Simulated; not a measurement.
In4+, 45 electrons, occupied as [Kr] 4d8 5s1 (not the ground configuration). Calculated with a radial shooting solver on a logarithmic mesh with Libxc functionals: scalar-relativistic Kohn-Sham, BLYP, spin-polarised, spherical densities, finite nucleus; open shells are filled with parallel spins first (spin-orbit coupling, left out, can overturn this in heavy ions); Fermi nuclear charge, rms radius 4.6156 fm.

Unscreened Slater integrals over Kohn-Sham orbitals (eV). They are taken over the spin-up orbitals.

integral,value
"F0(5s,5s)",12.053
"F0(5s,4d)",14.479
"G2(5s,4d)",2.1473
"F0(5s,4p)",14.879
"G1(5s,4p)",1.1630
"F0(5s,4s)",15.021
"G0(5s,4s)",0.79208
"F0(4d,4d)",22.625
"F2(4d,4d)",11.456
"F4(4d,4d)",7.5771
"F0(4d,4p)",24.533
"F2(4d,4p)",12.397
"G1(4d,4p)",15.732
"G3(4d,4p)",9.7086
"F0(4d,4s)",25.256
"G2(4d,4s)",11.848
"F0(4p,4p)",27.026
"F2(4p,4p)",14.204
"F0(4p,4s)",28.005
"G1(4p,4s)",19.056
"F0(4s,4s)",29.116

Derived for the open shells (J is the average intra-shell exchange parameter used in DFT+U). 4d: Racah B = F2/49 - 5 F4/441 = 0.1479 eV, C = 35 F4/441 = 0.6014 eV, C/B = 4.07, F4/F2 = 0.661, J = (F2 + F4)/14 = 1.360 eV.

The calculation behind this took 0.3 s on one thread (processor not recorded).
